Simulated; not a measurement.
Reactions of `F[SiH2]C(F)[SiH3]`.

Gas-phase electronic energies from the program, PBE0-D4/def2-TZVP geometries. CBS: MP2 limit from def2 TZ/QZ plus the TZ coupled-cluster correction, frozen cores. This one scheme is used for every species. Functionals use def2-TZVPP. Each species was taken in one conformer, which may not be the lowest.

```json
{"reaction": "`F[SiH2]C(F)[SiH3]` + CH₃OH → `CO[SiH2]F` + `FC[SiH3]`", "PBE-D4 (kcal/mol)": "-26.6", "B2PLYP (kcal/mol)": "-31.1", "r2SCAN-D4 (kcal/mol)": "-29.4", "ωB97M-V (kcal/mol)": "-29.4", "CCSD(T)/CBS(def2) (kcal/mol)": "-29.7"}
{"reaction": "`F[SiH2]C(F)[SiH3]` + `[SiH3]P` → `F[SiH2]P[SiH3]` + `FC[SiH3]`", "PBE-D4 (kcal/mol)": "-9.7", "B2PLYP (kcal/mol)": "-8.1", "r2SCAN-D4 (kcal/mol)": "-9.0", "ωB97M-V (kcal/mol)": "-7.7", "CCSD(T)/CBS(def2) (kcal/mol)": "-8.7"}
{"reaction": "`F[SiH2]C(F)[SiH3]` + `OBS` → `F[SiH2]OBS` + `FC[SiH3]`", "PBE-D4 (kcal/mol)": "-24.6", "B2PLYP (kcal/mol)": "-29.3", "r2SCAN-D4 (kcal/mol)": "-27.5", "ωB97M-V (kcal/mol)": "-27.6", "CCSD(T)/CBS(def2) (kcal/mol)": "-28.4"}
{"reaction": "`F[SiH2]C(F)[SiH3]` + `C=C[SiH](O)O` → `O[SiH](O)/C=C\\[SiH2]F` + `FC[SiH3]`", "PBE-D4 (kcal/mol)": "-3.9", "B2PLYP (kcal/mol)": "-3.4", "r2SCAN-D4 (kcal/mol)": "-3.8", "ωB97M-V (kcal/mol)": "-3.9", "CCSD(T)/CBS(def2) (kcal/mol)": "-3.5"}
```

Largest T1 diagnostic: 0.013, for `OBS`.

Wall times of runs on species here (6 to 14 atoms): PBE-D4/def2-TZVPP single point (10 runs), 0.85 to 4.5 s each on 2 to 4 threads, plus one NVIDIA H100 GPU for one of the runs; PBE0-D4/def2-TZVP vibrational analysis (7 runs), 20 s to 3.6 min each on 2 to 4 threads. They ran on various AMD EPYC and Arm Neoverse processors (where recorded). Some hosts and some GPUs were shared, and the program was a development build.
